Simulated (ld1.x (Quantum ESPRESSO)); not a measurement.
Pseudopotential generation for chromium (Cr): TM, PBE, scalar-relativistic.

ld1.x (Quantum ESPRESSO) 7.5 was run on this input:

```
&input
   title='Cr', zed=24., rel=1, dft='PBE', iswitch=3,
   config='[Ar] 3d5 4s0 4p0',
   nld=3, rlderiv=2.45, eminld=-8.0, emaxld=5.0, deld=0.04
 /
 &inputp
   pseudotype=2, tm=.true., lloc=-2, rcloc=1.90,
   nlcc=.false.,
   file_pseudopw='Cr.UPF', file_wfcaegen='ae.wfc', file_wfcncgen='nc.wfc', file_beta='beta', file_chi='chi'
 /
3
3S  1  0   2.00   0.00  1.40  1.40  0.0
3P  2  1   6.00   0.00  1.15  1.15  0.0
3D  3  2   5.00   0.00  2.25  2.25  0.0
 &test
   configts(1)='3s2 3p6 3d5 4s0 4p0'
 /
```

Command:

```bash
ld1.x < Cr.in > Cr.out
```

Resulting log (shortened: banner, matrices, multipoles, cross overlaps and the repeated all-electron block are left out):

```
Program LD1 v.7.5
     --------------------------- All-electron run ----------------------------

     Cr
     scalar relativistic calculation

     atomic number is 24.00
     dft =PBE   lsd =0 sic =0 latt =0  beta=0.20 tr2=1.0E-14
     Exchange-correlation= PBE
                           (   1   4   3   4   0   0   0)
     mesh =1183 r(mesh) =  99.18097 a.u. xmin = -7.00 dx = 0.01250
     1 Ry =  13.60569312 eV, c = 137.03599908

     n l     nl                  e(Ry)          e(Ha)          e(eV)
     1 0     1S 1( 2.00)      -432.7609      -216.3804     -5888.0114
     2 0     2S 1( 2.00)       -49.5326       -24.7663      -673.9257
     2 1     2P 1( 6.00)       -41.7106       -20.8553      -567.5014
     3 0     3S 1( 2.00)        -5.9522        -2.9761       -80.9838
     3 1     3P 1( 6.00)        -3.8568        -1.9284       -52.4750
     3 2     3D 1( 5.00)        -0.7258        -0.3629        -9.8746
     4 0     4S 1( 0.00)        -0.7315        -0.3657        -9.9521
     4 1     4P 1( 0.00)        -0.4410        -0.2205        -6.0007

     final scf error:  7.4E-15 reached in  25 iterations

     Etot =   -2100.551196 Ry,   -1050.275598 Ha,  -28579.454958 eV

     Ekin =    2121.832365 Ry,    1060.916183 Ha,   28869.000022 eV
     Encl =   -5001.175200 Ry,   -2500.587600 Ha,  -68044.455025 eV
     Eh   =     875.774745 Ry,     437.887373 Ha,   11915.522427 eV
     Exc  =     -96.983106 Ry,     -48.491553 Ha,   -1319.522381 eV

     normalization and overlap integrals

     s(1S/1S) =  1.000000  <r> =   0.0636  <r2> =    0.0054  r(max) =   0.0417
     s(2S/2S) =  1.000000  <r> =   0.2931  <r2> =    0.1015  r(max) =   0.2428
     s(2P/2P) =  1.000000  <r> =   0.2598  <r2> =    0.0831  r(max) =   0.1988
     s(3S/3S) =  1.000000  <r> =   0.9033  <r2> =    0.9430  r(max) =   0.7764
     s(3P/3P) =  1.000000  <r> =   0.9680  <r2> =    1.1079  r(max) =   0.7961
     s(3D/3D) =  1.000000  <r> =   1.4164  <r2> =    2.7368  r(max) =   0.8474
     s(4S/4S) =  1.000000  <r> =   3.0719  <r2> =   10.8058  r(max) =   2.5778
     s(4P/4P) =  1.000000  <r> =   3.9314  <r2> =   17.7867  r(max) =   3.2689

     ------------------------ End of All-electron run ------------------------

     --------------------- Generating NC pseudopotential ---------------------

      Generating local potential from pseudized AE potential:
      Matching radius rcloc =   1.9000
      Enforcing V''(0)=0 (lloc=-2)

      Local pseudo, rcloc= 1.910 Estimated cut-off energy=     8.71 Ry

      Wfc   3S  rcut= 1.415  Using Troullier-Martins method

      Wfc   3P  rcut= 1.158  Using Troullier-Martins method

      Wfc   3D  rcut= 2.275  Using Troullier-Martins method

     ------------------- End of pseudopotential generation -------------------

     Computing logarithmic derivative in   2.43687
     Computing logarithmic derivative in   2.43687
     Computing the partial wave expansion
     R is outside the sphere for l=    0 j= 0.00
     R is outside the sphere for l=    1 j= 0.00
     R is outside the sphere for l=    2 j= 0.00

     ---------------------- Testing the pseudopotential ----------------------

     Cr
     scalar relativistic calculation

     atomic number is 24.00   valence charge is 14.00
     dft =PBE   lsd =0 sic =0 latt =0  beta=0.20 tr2=1.0E-14
     mesh =1183 r(mesh) =  99.18097 xmin = -7.00 dx = 0.01250

     n l     nl             e AE (Ry)        e PS (Ry)    De AE-PS (Ry)
     1 0     3S   1( 2.00)       -5.95220       -5.95220       -0.00000
     2 1     3P   1( 6.00)       -3.85684       -3.85688        0.00004
     3 2     3D   1( 5.00)       -0.72577       -0.72577        0.00000
     2 0     4S   1( 0.00)       -0.73147       -0.70905       -0.02242  !
     3 1     4P   1( 0.00)       -0.44104       -0.42839       -0.01265  !

     eps = 9.2E-15  iter =  6

     Etot =   -2100.551196 Ry,   -1050.275598 Ha,  -28579.454958 eV
     Etotps =  -168.251297 Ry,     -84.125649 Ha,   -2289.175515 eV

     Ekin =      73.346305 Ry,      36.673152 Ha,     997.927312 eV
     Encl =    -294.639246 Ry,    -147.319623 Ha,   -4008.771163 eV
     Ehrt =     135.259939 Ry,      67.629970 Ha,    1840.305228 eV
     Ecxc =     -18.892273 Ry,      -9.446136 Ha,    -257.042467 eV
     Epseu=     -63.326022 Ry,     -31.663011 Ha,    -861.594425 eV

     ---------------------- End of pseudopotential test ----------------------
```

Generation and configuration tests took about 1.1 s on one core of a shared server CPU.

Transferability test of the new file with ld1.x, input:

```
&input
   title='Cr', zed=24., rel=1, dft='PBE', iswitch=2,
   config='[Ar] 3d5 4s0 4p0'
 /
 &test
   file_pseudo='Cr.UPF', nconf=8,
   configts(1)='3s2 3p6 3d5 4s0 4p0',
   configts(2)='3s2 3p6 3d5 4s1 4p0',
   configts(3)='3s2 3p6 3d4 4s0 4p0',
   configts(4)='3s2 3p6 3d3 4s0 4p0',
   configts(5)='3s2 3p6 3d5 4s0 4p1',
   configts(6)='3s2 3p6 3d4 4s1 4p1',
   configts(7)='3s2 3p6 3d4 4s1 4p0',
   configts(8)='3s2 3p6 3d5 4s0.5 4p0'
 /
```

```bash
ld1.x < Cr.test.in > Cr.test.out
```

Pseudopotential blocks of its output, shortened (energy terms left out; the distinct warnings before each block abridged to one line each):

```
     ---------------------- Testing the pseudopotential ----------------------

     n l     nl             e AE (Ry)        e PS (Ry)    De AE-PS (Ry)
     1 0     3S   1( 2.00)       -5.95220       -5.95220       -0.00000
     2 1     3P   1( 6.00)       -3.85684       -3.85688        0.00004
     3 2     3D   1( 5.00)       -0.72577       -0.72577        0.00000
     2 0     4S   1( 0.00)       -0.73147       -0.70905       -0.02242  !
     3 1     4P   1( 0.00)       -0.44104       -0.42839       -0.01265  !

     eps = 2.9E-15  iter =  6

     Etot =   -2100.551196 Ry,   -1050.275598 Ha,  -28579.454958 eV
     Etotps =  -168.251297 Ry,     -84.125648 Ha,   -2289.175508 eV

     ---------------------- End of pseudopotential test ----------------------

          ---------------------- Testing the pseudopotential ----------------------

     n l     nl             e AE (Ry)        e PS (Ry)    De AE-PS (Ry)
     1 0     3S   1( 2.00)       -5.43824       -5.44732        0.00908  !
     2 1     3P   1( 6.00)       -3.33999       -3.34990        0.00991  !
     3 2     3D   1( 5.00)       -0.21409       -0.22125        0.00715  !
     2 0     4S   1( 1.00)       -0.29450       -0.28388       -0.01062  !
     3 1     4P   1( 0.00)       -0.07265       -0.07099       -0.00166

     eps = 7.0E-15  iter = 13

     Etot =   -2101.058399 Ry,   -1050.529200 Ha,  -28586.355814 eV
     Etotps =  -168.742358 Ry,     -84.371179 Ha,   -2295.856738 eV
     dEtot_ae =      -0.507204 Ry
     dEtot_ps =      -0.491061 Ry,   Delta E=      -0.016142 Ry

     ---------------------- End of pseudopotential test ----------------------

          Warning: n=1, l=0 expected 0 nodes, found 1
     ---------------------- Testing the pseudopotential ----------------------

     n l     nl             e AE (Ry)        e PS (Ry)    De AE-PS (Ry)
     1 0     3S   1( 2.00)       -6.99316       -6.99901        0.00584  !
     2 1     3P   1( 6.00)       -4.88474       -4.89133        0.00659  !
     3 2     3D   1( 4.00)       -1.67988       -1.67515       -0.00473
     2 0     4S   1( 0.00)       -1.37009       -1.33947       -0.03063  !
     3 1     4P   1( 0.00)       -0.98872       -0.96315       -0.02557  !

     eps = 2.8E-15  iter = 12

     Etot =   -2099.371357 Ry,   -1049.685678 Ha,  -28563.402430 eV
     Etotps =  -167.072165 Ry,     -83.536083 Ha,   -2273.132608 eV
     dEtot_ae =       1.179839 Ry
     dEtot_ps =       1.179131 Ry,   Delta E=       0.000708 Ry

     ---------------------- End of pseudopotential test ----------------------

          Warning: n=2, l=1 expected 0 nodes, found 1
     Warning: n=3, l=2 expected 0 nodes, found 1
     ---------------------- Testing the pseudopotential ----------------------

     n l     nl             e AE (Ry)        e PS (Ry)    De AE-PS (Ry)
     1 0     3S   1( 2.00)       -8.28423       -8.27340       -0.01083  !
     2 1     3P   1( 6.00)       -6.15492       -6.14629       -0.00863  !
     3 2     3D   1( 3.00)       -2.87533       -2.83038       -0.04495  !
     2 0     4S   1( 0.00)       -2.13084       -2.08820       -0.04264  !
     3 1     4P   1( 0.00)       -1.66504       -1.61783       -0.04721  !

     eps = 4.7E-15  iter =  9

     Etot =   -2097.111372 Ry,   -1048.555686 Ha,  -28532.653769 eV
     Etotps =  -164.832888 Ry,     -82.416444 Ha,   -2242.665691 eV
     dEtot_ae =       3.439824 Ry
     dEtot_ps =       3.418408 Ry,   Delta E=       0.021415 Ry

     ---------------------- End of pseudopotential test ----------------------

          ---------------------- Testing the pseudopotential ----------------------

     n l     nl             e AE (Ry)        e PS (Ry)    De AE-PS (Ry)
     1 0     3S   1( 2.00)       -5.54083       -5.55026        0.00943  !
     2 1     3P   1( 6.00)       -3.44382       -3.45370        0.00988  !
     3 2     3D   1( 5.00)       -0.31390       -0.32202        0.00813  !
     2 0     4S   1( 0.00)       -0.36372       -0.35165       -0.01207  !
     3 1     4P   1( 1.00)       -0.12692       -0.12462       -0.00230

     eps = 7.7E-15  iter = 17

     Etot =   -2100.829013 Ry,   -1050.414507 Ha,  -28583.234856 eV
     Etotps =  -168.522322 Ry,     -84.261161 Ha,   -2292.862998 eV
     dEtot_ae =      -0.277817 Ry
     dEtot_ps =      -0.271026 Ry,   Delta E=      -0.006792 Ry

     ---------------------- End of pseudopotential test ----------------------

          ---------------------- Testing the pseudopotential ----------------------

     n l     nl             e AE (Ry)        e PS (Ry)    De AE-PS (Ry)
     1 0     3S   1( 2.00)       -5.84193       -5.86655        0.02462  !
     2 1     3P   1( 6.00)       -3.73309       -3.75956        0.02647  !
     3 2     3D   1( 4.00)       -0.54691       -0.56062        0.01371  !
     2 0     4S   1( 1.00)       -0.42770       -0.41933       -0.00836  !
     3 1     4P   1( 1.00)       -0.15520       -0.15374       -0.00146

     eps = 1.9E-15  iter = 14

     Etot =   -2100.800717 Ry,   -1050.400359 Ha,  -28582.849872 eV
     Etotps =  -168.472088 Ry,     -84.236044 Ha,   -2292.179536 eV
     dEtot_ae =      -0.249522 Ry
     dEtot_ps =      -0.220792 Ry,   Delta E=      -0.028730 Ry

     ---------------------- End of pseudopotential test ----------------------

          ---------------------- Testing the pseudopotential ----------------------

     n l     nl             e AE (Ry)        e PS (Ry)    De AE-PS (Ry)
     1 0     3S   1( 2.00)       -6.31195       -6.32615        0.01420  !
     2 1     3P   1( 6.00)       -4.20377       -4.21957        0.01579  !
     3 2     3D   1( 4.00)       -1.01463       -1.01889        0.00425
     2 0     4S   1( 1.00)       -0.83821       -0.82045       -0.01776  !
     3 1     4P   1( 0.00)       -0.51648       -0.50576       -0.01072  !

     eps = 1.5E-15  iter = 12

     Etot =   -2100.471365 Ry,   -1050.235683 Ha,  -28578.368807 eV
     Etotps =  -168.148277 Ry,     -84.074139 Ha,   -2287.773857 eV
     dEtot_ae =       0.079831 Ry
     dEtot_ps =       0.103019 Ry,   Delta E=      -0.023189 Ry

     ---------------------- End of pseudopotential test ----------------------

          ---------------------- Testing the pseudopotential ----------------------

     n l     nl             e AE (Ry)        e PS (Ry)    De AE-PS (Ry)
     1 0     3S   1( 2.00)       -5.67991       -5.68470        0.00479
     2 1     3P   1( 6.00)       -3.58319       -3.58844        0.00525  !
     3 2     3D   1( 5.00)       -0.45608       -0.45990        0.00382
     2 0     4S   1( 0.50)       -0.50443       -0.48838       -0.01605  !
     3 1     4P   1( 0.00)       -0.24687       -0.24048       -0.00639  !

     eps = 7.4E-15  iter = 19

     Etot =   -2100.859459 Ry,   -1050.429729 Ha,  -28583.649091 eV
     Etotps =  -168.550016 Ry,     -84.275008 Ha,   -2293.239788 eV
     dEtot_ae =      -0.308263 Ry
     dEtot_ps =      -0.298719 Ry,   Delta E=      -0.009544 Ry

     ---------------------- End of pseudopotential test ----------------------
```
